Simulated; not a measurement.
Mn tetrapyrazinoporphyrazine (C₂₄H₈MnN₁₆), 49 atoms. Hardware: 4 threads of AMD EPYC 7R13 on a shared host and a share (37 GiB) of an NVIDIA H100 80GB HBM3.

The 6-31G sets use Cartesian d functions. Single mean-field runs in 6-31G, def2-SVP, def2-TZVP are fitted with def2-universal-jkfit.

**Question.** How many basis functions does each of these runs have, and roughly what does it cost? B3LYP-D4/6-31G, charge 0 quartet, energy; PBE-D4/def2-SVP, charge 0 sextet, relaxation, 4 steps; r2SCANh-D4/def2-TZVP, charge 0 sextet, energy, from earlier orbitals; PBE0-D4/def2-SVP, charge 0 quartet, energy, from earlier orbitals; r2SCAN-D4/def2-TZVP, charge 1 quintet at the geometry of the charge 0 quartet, energy, from earlier orbitals; revPBE-D4/def2-TZVP, charge 0 doublet, energy, from earlier orbitals; revPBE-D4/def2-TZVP, charge 0 quartet, energy, from earlier orbitals; PBE-D4/def2-SVP, charge 0 quartet, relaxation, 7 steps; revPBE-D4/def2-TZVP, charge 0 sextet, energy, from earlier orbitals; PBE-D4/def2-SVP, charge 0 quartet, energy, from earlier orbitals; r2SCAN-D4/def2-TZVP, charge 0 doublet, energy, from earlier orbitals; HF/STO-3G, charge 0 sextet, energy.

**Answer.** Other jobs shared the machine, so times can vary by a factor of up to 3.

| run | functions | fitting or Cholesky vectors | wall time | peak host memory (GiB) |
| --- | --- | --- | --- | --- |
| HF/STO-3G, charge 0 sextet, energy | 226 | 3307 | 3.9 s | 0.96 |
| PBE-D4/def2-SVP, charge 0 quartet, energy, from earlier orbitals | 631 | 3440 | 14 s | 1.4 |
| revPBE-D4/def2-TZVP, charge 0 sextet, energy, from earlier orbitals | 1333 | 3440 | 16 s | 2.3 |
| PBE-D4/def2-SVP, charge 0 sextet, relaxation, 4 steps | 631 | 3440 | 21 s | 1.2 |
| B3LYP-D4/6-31G, charge 0 quartet, energy | 405 | 3440 | 22 s | 1.1 |
| revPBE-D4/def2-TZVP, charge 0 quartet, energy, from earlier orbitals | 1333 | 3440 | 22 s | 2.3 |
| PBE0-D4/def2-SVP, charge 0 quartet, energy, from earlier orbitals | 631 | 3440 | 24 s | 1.4 |
| r2SCAN-D4/def2-TZVP, charge 1 quintet at the geometry of the charge 0 quartet, energy, from earlier orbitals | 1333 | 3440 | 24 s | 2.1 |
| r2SCAN-D4/def2-TZVP, charge 0 doublet, energy, from earlier orbitals | 1333 | 3440 | 36 s | 2.7 |
| revPBE-D4/def2-TZVP, charge 0 doublet, energy, from earlier orbitals | 1333 | 3440 | 39 s | 2.4 |
| r2SCANh-D4/def2-TZVP, charge 0 sextet, energy, from earlier orbitals | 1333 | 3440 | 41 s | 2.8 |
| PBE-D4/def2-SVP, charge 0 quartet, relaxation, 7 steps | 631 | 3440 | 46 s | 1.2 |
